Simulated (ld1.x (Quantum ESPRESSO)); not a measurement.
## tungsten: ultrasoft pseudisation with LDA (PZ), scalar-relativistic reference atom.

| Property | Result |
| --- | --- |
| Element | W (Z = 74) |
| Generator | ld1.x (Quantum ESPRESSO) 7.5 |
| Type | ultrasoft |
| Functional | LDA (PZ) |
| Relativity | scalar-relativistic |
| Frozen core | [Kr] 4d10 4f14 |
| Valence charge | 14 |
| Reference configuration | 5s2 5p6 5d4 6s2 6p0 |
| Partial waves | 5s (bound): rcut 1.65, rcutus 2.20 bohr; 6s (bound): rcut 1.65, rcutus 2.20 bohr; 5p (bound): rcut 1.70, rcutus 1.95 bohr; 6p (bound, empty): rcut 1.70, rcutus 1.95 bohr; 5d (bound): rcut 2.15, rcutus 2.75 bohr; 5d channel at 3.2 Ry: rcut 2.15, rcutus 2.75 bohr; 5f channel at 0.45 Ry: rc 2.45 bohr |
| Local potential | the f channel |
| Core correction | a·sin(br)/r model core inside 1.15 bohr |
| Augmentation charge | PSQ, inside the norm-conserving radii |

All-electron outer shells of the reference configuration (LDA (PZ), scalar-relativistic, ld1.x):

```json
{"shell": "4d", "level (eV)": "-238.26", "outermost node (bohr)": "0.22", "outermost maximum (bohr)": "0.45"}
{"shell": "5s", "level (eV)": "-79.30", "outermost node (bohr)": "0.53", "outermost maximum (bohr)": "0.96"}
{"shell": "5p", "level (eV)": "-43.38", "outermost node (bohr)": "0.57", "outermost maximum (bohr)": "1.09"}
{"shell": "4f", "level (eV)": "-33.46", "outermost node (bohr)": "–", "outermost maximum (bohr)": "0.43"}
{"shell": "6s", "level (eV)": "-5.91", "outermost node (bohr)": "1.28", "outermost maximum (bohr)": "2.64"}
{"shell": "5d", "level (eV)": "-4.68", "outermost node (bohr)": "0.63", "outermost maximum (bohr)": "1.50"}
{"shell": "6p", "level (eV)": "-1.47", "outermost node (bohr)": "1.54", "outermost maximum (bohr)": "3.75"}
```

(1) Is the overlap operator S = 1 + Σ q|β⟩⟨β| positive definite (Bessel basis up to 400 Ry)?

Answers

(1) No: its lowest eigenvalue is -0.269, in the p channel, so the generalised eigenproblem breaks down once the basis is large enough.

Its largest configuration-test error is -4.8 meV (5s2 5p6 5d4 6s1 6p0). Test run stopped at test 2 of 9 (negative rho).

The ghost test of this file was not conclusive. Its overlap operator is not positive definite in a basis up to 400 Ry (lowest eigenvalue p -0.27), so the file is unfit for use: the generalised eigenproblem breaks down once the basis is large enough, and its test numbers describe a broken file.

Time and hardware: the calculation behind this needed 2.8 s of wall time on one thread (processor not recorded).
